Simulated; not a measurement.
Reactions of Cl2GeH4Si (`Cl[SiH2][GeH2][Cl]`).

Isolated molecules relaxed with PBE0-D4/def2-TZVP; ΔE leaves out vibrations. CCSD(T)/CBS is the MP2 limit (def2-TZVPP, def2-QZVPP) plus CCSD(T) − MP2 in def2-TZVPP, frozen cores. This one scheme is used for every species, atoms too. For atomizations the MP2-based limit and the directly extrapolated one differ by several kJ/mol either way, and by 10 to 25 for some Ge, Se and Sn compounds, so smaller differences from it don't rank the levels. DFT in def2-TZVPP. Open shells (•) are unrestricted, without spin–orbit coupling. Spin–orbit coupling would lower the free atoms: a little for Cl, Si; clearly for Ge. Bonds to Ge are less sure, by a few kJ/mol each and by 10 to 20 or more in all where they break to atoms, as the def2 sets lack core-valence functions. Scalar relativity is left out up to krypton. One conformer a species, not always the lowest.

| reaction | ωB97M-V (kJ/mol) | HF/CBS(def2) (kJ/mol) | ωB97X-V (kJ/mol) | CCSD(T)/CBS(def2) (kJ/mol) |
| --- | --- | --- | --- | --- |
| `Cl[SiH2][GeH2][Cl]` + `O[SiH2]F` → `F[SiH2][O][GeH2][Cl]` + `[SiH3]Cl` | -38 | -64 | -40 | -37 |
| `Cl[SiH2][GeH2][Cl]` + `NC[SiH3]` → `[SiH3]CN[SiH2]Cl` + `[Cl][GeH3]` | -58 | -69 | -56 | -55 |
| `Cl[SiH2][GeH2][Cl]` → `[GeH2]` + dichlorosilane | 144 | 125 | 161 | 153 |
| `Cl[SiH2][GeH2][Cl]` + H–F → `[F][GeH2][SiH2]Cl` + HCl | 21 | 12 | 17 | 27 |
| `Cl[SiH2][GeH2][Cl]` → 2 Cl• + Ge• + 4 H• + Si• | 2236 | 1677 | 2263 | 2248 |
| `Cl[SiH2][GeH2][Cl]` + `NC[SiH3]` → `NC[SiH2][SiH2]Cl` + `[Cl][GeH3]` | 13 | 13 | 10 | 13 |
| `Cl[SiH2][GeH2][Cl]` + CH₃SH → `C[S][GeH2][Cl]` + `[SiH3]Cl` | -42 | -47 | -41 | -42 |
| `Cl[SiH2][GeH2][Cl]` + `S[Si](Cl)(Cl)Cl` → `Cl[SiH2]S[Si](Cl)(Cl)Cl` + `[Cl][GeH3]` | -56 | -49 | -53 | -54 |
| `Cl[SiH2][GeH2][Cl]` + `C[SiH2]N` → `C[SiH2]N[SiH2]Cl` + `[Cl][GeH3]` | -68 | -79 | -66 | -65 |
| `Cl[SiH2][GeH2][Cl]` + CH₄ → `[CH3][GeH2][SiH2]Cl` + HCl | 88 | 104 | 89 | 83 |

Largest T1 diagnostic: 0.012, for `[GeH2]`.

Wall-clock times of runs on species here (2 to 13 atoms): PBE0-D4/def2-TZVPP single point (21 runs), 0.15 to 5.5 s each on 2 to 4 threads, plus one NVIDIA H100 GPU for one of the runs; PBE0-D4/def2-TZVP vibrational analysis (18 runs), 1.2 s to 4.1 min each on 2 to 4 threads. They ran on various AMD EPYC, Arm Neoverse and Intel Xeon processors (where recorded). Some hosts and some GPUs were shared with other jobs. The program was a development build.
